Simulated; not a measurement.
Results at the PBE0-D4/def2-TZVP geometry: HOMO–LUMO gap (PBE/def2-TZVPP) 4.89 eV; LUMO energy (PBE0/def2-TZVPP) -0.60 eV; size of the dipole moment (PBE/def2-TZVPP) 1.70 D.

Each molecule was computed in one conformer, which needn't be the lowest.

Question: Which molecule gave them?
A. `Cl[SiH2]S[SiH2]Cl`
B. `O[SiH](O)[SiH](F)F`
C. `C[SiH](O)[SiH2]O`
D. `[SiH3]CC[SiH2]Cl`

Answer: C. The others give `O[SiH](O)[SiH](F)F`: 5.35, -0.52, 2.98; `Cl[SiH2]S[SiH2]Cl`: 5.47, -0.54, 0.54; `[SiH3]CC[SiH2]Cl`: 6.47, 0.23, 1.78.

Wall times of runs on species here: PBE0-D4/def2-TZVP relaxation (4 runs), 10 s to 1.9 min each. They ran on 2 to 4 threads of AMD EPYC 7R13 or Arm Neoverse V2, plus one NVIDIA H100 GPU for 3 of the runs. Shared hosts and GPUs; development build.
